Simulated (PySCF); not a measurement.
## [Er(Cp)2]+: from a saddle point downhill

PySCF 2.14.0, RKS PBE, Er lcecp-1-SVP with ECP57, C def2-SVP, H def2-SVP; non-relativistic Hamiltonian with scalar-relativistic core potentials where named; density fitting; no spin-orbit coupling. Relaxed within the symmetry of its start, the geometry (D5d) is

```xyz
21

Er    0.0000    0.0000    0.0000
C     0.0000    1.2169    2.2960
C    -1.1573    0.3760    2.2960
C    -0.7153   -0.9845    2.2960
C     0.7153   -0.9845    2.2960
C     1.1573    0.3760    2.2960
H     0.0000    2.3154    2.3469
H    -2.2021    0.7155    2.3469
H    -1.3610   -1.8732    2.3469
H     1.3609   -1.8732    2.3469
H     2.2021    0.7155    2.3469
C     0.0000   -1.2169   -2.2960
C    -1.1573   -0.3760   -2.2960
C    -0.7153    0.9845   -2.2960
C     0.7153    0.9845   -2.2960
C     1.1573   -0.3760   -2.2960
H     0.0000   -2.3154   -2.3469
H    -2.2021   -0.7155   -2.3469
H    -1.3609    1.8732   -2.3469
H     1.3610    1.8732   -2.3469
H     2.2021   -0.7155   -2.3469
```

and its lowest harmonic modes are -65, -65, -28, 241, 241, 250 cm⁻¹ (negative: unstable). It was moved along the lowest mode and relaxed again.

Task: Where does it end, and how much lower?

Result: In C1, 0.231 eV lower, after 20 steps:
```xyz
21

Er    0.0842    0.6600    0.0001
C    -0.0275    0.9853    2.5683
C    -1.1768    0.2128    2.2083
C    -0.7270   -1.0535    1.7252
C     0.7037   -1.0673    1.7880
C     1.1331    0.1901    2.3138
H    -0.0381    1.9864    3.0230
H    -2.2258    0.5215    2.3264
H    -1.3671   -1.8891    1.4114
H     1.3522   -1.9167    1.5330
H     2.1729    0.4783    2.5275
C    -0.0037   -1.2827   -1.6781
C    -1.1679   -0.4899   -1.9254
C    -0.7401    0.7714   -2.4481
C     0.6870    0.7615   -2.5145
C     1.1424   -0.5082   -2.0361
H     0.0056   -2.3206   -1.3201
H    -2.2092   -0.8170   -1.7952
H    -1.3964    1.5863   -2.7873
H     1.3200    1.5657   -2.9171
H     2.1867   -0.8508   -2.0032
```

Task: How do the contacts change?

Result: 
| contact | saddle (Å) | end (Å) |
| --- | --- | --- |
| Er1–C5 (Cp) | 2.599 | 2.562 |
| Er1–C14 (Cp) | 2.599 | 2.586 |
| Er1–C13 (Cp) | 2.599 | 2.569 |


No frequency check is given for the end, and other unstable modes may remain.

An lcecp potential fixes the number of 4f electrons, so in runs with it no electron can move into or out of that shell.

State: singlet in the valence, with the 4f electrons in the core potential.

Timing: 3 timed runs behind this (inputs of 21 atoms) needed 84 s to 5 min of wall time each, on 4 threads of Arm Neoverse V2. The hosts were shared, so the times are rough.
